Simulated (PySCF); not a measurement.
What settings do to a single point of [Ra(H2O)9]2+

The sound run of [Ra(H2O)9]2+ (singlet) uses PySCF 2.14.0, RKS BP86, Ra CRENBL with ECP78, O def2-SVP, H def2-SVP; non-relativistic Hamiltonian with scalar-relativistic core potentials where named; density fitting; no spin-orbit coupling, grid (50, 194), threshold 1e-8 Eh and 55 cycles, at the relaxed geometry:

```xyz
28

Ra    0.0000    0.0000    0.0000
O     2.1002    0.0000    2.1016
H     2.0797    0.0000    3.0790
H     3.0575    0.0000    1.9013
O    -1.0501    1.8188    2.1016
H    -1.0398    1.8011    3.0790
H    -1.5288    2.6479    1.9013
O    -1.0501   -1.8188    2.1016
H    -1.0399   -1.8011    3.0790
H    -1.5288   -2.6479    1.9013
O     2.1002    0.0000   -2.1016
H     3.0575    0.0000   -1.9013
H     2.0797    0.0000   -3.0790
O    -1.0501    1.8188   -2.1016
H    -1.5288    2.6479   -1.9013
H    -1.0398    1.8011   -3.0790
O    -1.0501   -1.8188   -2.1016
H    -1.5288   -2.6479   -1.9013
H    -1.0399   -1.8011   -3.0790
O     1.4511    2.5134    0.0000
H     1.7522    3.0348    0.7699
H     1.7522    3.0348   -0.7699
O    -2.9023    0.0000    0.0000
H    -3.5043    0.0000    0.7699
H    -3.5043    0.0000   -0.7699
O     1.4511   -2.5134    0.0000
H     1.7521   -3.0348    0.7699
H     1.7521   -3.0348   -0.7699
```

There Ra1 has a Mulliken charge of 0.65 e and the dipole about the centre of mass is 0.00 D. Each run below changes one thing and starts from free metal ions and neutral atoms unless it says otherwise; with 55 cycles, smearing, a level shift and second-order steps follow where DIIS fails, and their cycles count. Energy shifts count from the sound run.

```csv
change,outcome,cycles,energy shift (eV),largest force component (eV/Å),charge on Ra1 (e),dipole about the centre of mass (D)
threshold 1e-05,converged,8,0.0000,0.02,0.65,0.00
"spin (2S) set to 12, limit 60 cycles",not converged,60,–,–,–,–
"grid (15, 26)",converged,10,-3.34,15.75,0.75,0.10
```

How does the run with this change end: all coordinates × 0.94?

outcome converged, cycles 9, energy shift (eV) 2.13, largest force component (eV/Å) 3.50, charge on Ra1 (e) 0.61, dipole about the centre of mass (D) 0.00.

Unsound on purpose, so not properties of the compound: grid (15, 26).

Forces carry noise of the integration grid, about 0.01 to 0.03 eV/Å.

No frequency check is given that shows the relaxed geometry to be a minimum.

Time and hardware: 6 timed runs behind this (inputs of 28 atoms; 1 unconverged or failed) lasted 10 s to 2.9 min of wall time each (median 21 s), on 4 threads of Arm Neoverse V2. The hosts were shared, so the times are rough.
